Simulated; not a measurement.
A set of 12 reactions (ligand exchange), with CCSD(T)/CBS values in kJ/mol:

```csv
reaction,ΔE
`NC[SiH2][NH][AlH2]` + PH₃ → `NC[SiH2]P` + `[NH2][AlH2]`,35.0
`C#C[SiH2]C(=O)O` + NH₃ → `C#C[SiH2]N` + `O=CO`,-65.2
`[GeH3][N]1C=C1` + `BNC=C` → `B[N]([GeH3])C=C` + `C1=CN1`,-15.4
`[AlH2][Se][SiH3]` + `[CH3][AlH][SiH2]S` → `[CH3][AlH][SiH2]S[SiH3]` + `[AlH2][SeH]`,-15.5
`[NH2][AlH][SiH2]O` + `O[SiH2]F` → `O[SiH2]O[SiH2]F` + `[NH2][AlH2]`,-139.7
`N[SiH2]S[SiH](N)O` + `N=C(F)S` → `N=C(F)S[SiH2]N` + `N[SiH](O)S`,20.6
`B[SiH2]Cl` + `C[SiH](O)Br` → `BO[SiH](C)Br` + `[SiH3]Cl`,-158.5
`N=C(O)[SiH2][SiH3]` + `O[SiH2]N[SiH3]` → `[SiH3]N[SiH2]O[SiH3]` + `N=C(O)[SiH3]`,-101.4
`[SiH3]C[SiH](Cl)Cl` + `NC(O)(F)F` → `NC(F)(F)O[SiH3]` + `C[SiH](Cl)Cl`,-81.3
`BC(O)O` + `[OH][AlH][OH]` → `B[O][AlH][OH]` + `OCO`,-152.2
`NC[SiH2][NH][AlH2]` + `N=C=O` → `O=C=[N][AlH2]` + `NC[SiH2]N`,-43.3
`CC(O)[SiH3]` + `N[SiH](N)O` → `N[SiH](N)O[SiH3]` + `CCO`,-125.7
```

Computed with an electronic-structure code on PBE0-D4/def2-TZVP structures; ΔE is electronic, products minus reactants. CBS: MP2 limit from def2 TZ/QZ plus the TZ coupled-cluster correction, frozen cores. This one scheme is used for every species. Functionals use def2-TZVPP. B3LYP here is the variant with VWN-RPA as its local correlation; programs differ in this. For Br, Ge, Se outer-core shells are correlated without core-valence functions, which leaves a few kJ/mol of doubt a bond. Scalar relativity is left out up to krypton. Each species was taken in one conformer, which may not be the lowest. Close contacts that the SMILES don't draw, and that count in the energies: H···Al 1.98 Å in `[CH3][AlH][SiH2]S[SiH3]`; O···B 1.66 Å in `BC(O)O`.

(1) Give the mean, mean absolute and largest difference (level minus CCSD(T)/CBS, kJ/mol) for: PBE-D4, PBE0-D4, B3LYP-D4, ωB97X-V, PBE, PBE0, HF/def2-TZVPP, MP2/def2-TZVPP, SCS-MP2/def2-TZVPP, CCSD/def2-TZVPP, CCSD(T)/def2-TZVPP, HF/def2-QZVPP, MP2/CBS(def2), CCSD/CBS(def2). (Best estimate.)

The largest T1 diagnostic in the set is 0.018, for `N=C=O` (customary mark 0.02).

CCSD(T)/CBS is a level of theory with its own doubt, and the functionals carry their triple-zeta basis error, so these figures describe this set and don't rank the functionals.

Results:

(1) Computed: 
| level | mean | mean absolute | largest |
| --- | --- | --- | --- |
| PBE-D4 | 10.0 | 13.9 | 29.2 |
| PBE0-D4 | 5.2 | 8.0 | 18.5 |
| B3LYP-D4 | -0.8 | 2.8 | 8.4 |
| ωB97X-V | 0.2 | 1.7 | 3.0 |
| PBE | 10.1 | 13.0 | 30.4 |
| PBE0 | 5.4 | 7.6 | 19.4 |
| HF/def2-TZVPP | -13.7 | 21.8 | -52.6 |
| MP2/def2-TZVPP | -2.1 | 3.5 | -8.1 |
| SCS-MP2/def2-TZVPP | -4.0 | 5.8 | -11.6 |
| CCSD/def2-TZVPP | -2.2 | 3.8 | -8.3 |
| CCSD(T)/def2-TZVPP | -0.1 | 1.0 | 3.5 |
| HF/def2-QZVPP | -14.6 | 22.9 | -53.8 |
| MP2/CBS(def2) | -1.9 | 2.9 | -8.1 |
| CCSD/CBS(def2) | -2.0 | 3.3 | -8.2 |

Wall-clock times of runs on species here (4 to 14 atoms): PBE-D4/def2-TZVPP single point (46 runs), 0.45 to 39 s each on 2 to 4 threads, plus one NVIDIA H100 GPU for 4 of the runs; B3LYP-D4/def2-TZVPP single point (46 runs), 0.6 to 57 s each on 2 to 4 threads, plus one NVIDIA H100 GPU for 4 of the runs; wB97X-V/def2-TZVPP single point (46 runs), 1.1 to 18 s each on 2 to 4 threads, plus one NVIDIA H100 GPU for 4 of the runs; PBE0-D4/def2-TZVP relaxation (46 runs), 2.4 s to 4 min each on 2 to 4 threads, plus one NVIDIA H100 GPU for 4 of the runs; CCSD(T)/def2-QZVPP single point (8 runs), 3.1 s to 8 min each on 2 to 4 threads, plus one NVIDIA H100 GPU for one of the runs; PBE0-D4/def2-TZVP vibrational analysis (33 runs), 7.5 s to 6.3 min each on 2 to 4 threads. They ran on various AMD EPYC, Arm Neoverse and Intel Xeon processors (where recorded). Some hosts and some GPUs were shared with other jobs. The program was a development build.
